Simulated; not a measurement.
Reactions of C3H3FZn, SMILES `[F][Zn][C]1=CC1`.

Isolated molecules relaxed with PBE0-D4/def2-TZVP; ΔE leaves out vibrations. CCSD(T)/CBS adds triple-zeta CCSD(T) − MP2 to the extrapolated MP2 energy (def2 sets, frozen cores). This one scheme is used for every species, atoms too. For atomizations the MP2-based limit and the directly extrapolated one differ by several kJ/mol either way, and by 10 to 25 for some Ge, Se and Sn compounds, so smaller differences from it don't rank the levels. No spin–orbit coupling; open shells (•) take unrestricted orbitals. Spin–orbit coupling would lower the free atoms: a little for C, F. For Br outer-core shells are correlated without core-valence functions, so the limit isn't a true one: a few kJ/mol of doubt a bond, and 10 to 20 or more in all where bonds break to atoms. Scalar relativity is left out up to krypton. One conformer a species, not always the lowest.

**Question.** Order these by ΔE at CCSD(T)/CBS, lowest first. (Estimate.)
A. `[F][Zn][C]1=CC1` + H₂S → `SC1=CC1` + `[F][ZnH]`
B. `[F][Zn][C]1=CC1` + `OC(O)Cl` → `O[CH](Cl)[Zn][F]` + `OC1=CC1`
C. `[F][Zn][C]1=CC1` → `F[C]1=C[CH2][Zn]1`
D. `[F][Zn][C]1=CC1` + HBr → `[F][Zn][Br]` + `C1=CC1`
E. `[F][Zn][C]1=CC1` + `N=C(O)F` → `N=[C](F)[Zn][F]` + `OC1=CC1`
F. `[F][Zn][C]1=CC1` → 3 C• + F• + 3 H• + Zn (atom)
G. `[F][Zn][C]1=CC1` + `CO[SiH3]` → `[CH3][Zn][F]` + `[SiH3]OC1=CC1`
H. `[F][Zn][C]1=CC1` + HCl → `[F][Zn][Cl]` + `C1=CC1`

**Answer.** D (-116.6 kJ/mol), H (-98.5 kJ/mol), G (+0.5 kJ/mol), A (+48.1 kJ/mol), B (+78.9 kJ/mol), E (+88.1 kJ/mol), C (+143.4 kJ/mol), F (+3030.8 kJ/mol).

Largest T1 diagnostic: 0.019, for `F[C]1=C[CH2][Zn]1`.

Wall-clock times of runs on species here (2 to 11 atoms): PBE0-D4/def2-TZVP relaxation (18 runs), 0.6 to 57 s each; PBE0-D4/def2-TZVP vibrational analysis (17 runs), 1.5 s to 1.7 min each. They ran on 2 to 4 threads of various AMD EPYC, Arm Neoverse and Intel Xeon processors (where recorded). Some hosts were shared, and the program was a development build.
